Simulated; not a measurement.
Input (MP2/def2-TZVP):

Input:
```yaml
crystal:
  periodic: [false, false, false]
  atoms:
    - {symbol: Cl, position_ang: [-0.00000000, -0.00000000, -1.45740920]}
    - {symbol: Br, position_ang: [0.00000000, 0.00000000, 0.70788447]}
basis:
  gaussian:
    orbitals: def2-TZVP
magnetization: {spin_polarized: false}
correlation: {method: mp2, electrons: outside_noble_gas}
relax: {f_tol: 0.003, max_steps: 100}
```

End of the output:

```
integrals: 0.03 GiB planned
583 factors; integrals over basis functions are off by at most 4.1e-4 eV
mean field: 0.18 GiB planned
mean field evaluation 64: about -82502.2558 eV, gradient 5.8e-3 eV
mean field -82502.25581097 eV, -3031.9019790157 hartree, gradient 1.5e-6 eV, S^2 0.000000; 1 other end points of the search recorded, 0 dependent functions left out
19 core orbitals not correlated
reference -82502.25581097 eV, -3031.9019790157 hartree; 7, 7 occupied and 59, 59 virtual orbitals, 583 factors
densities: 0.13 GiB planned
second order -9.46514225 eV of doubles, -0.00000000 eV of singles
the calculation of the forces begins
Total energy: -82511.72095322 eV, -3032.2498165775 hartree
Atom 0 at     0.000000     0.000000    -1.443963 Å, force     0.000000    -0.000000    -0.001240 eV/Å
Atom 1 at    -0.000000    -0.000000     0.694439 Å, force    -0.000000     0.000000     0.001240 eV/Å
Dipole moment:    -0.000000     0.000000     0.100075 e Å
Checks for a lower state left out: cluster_reference
```
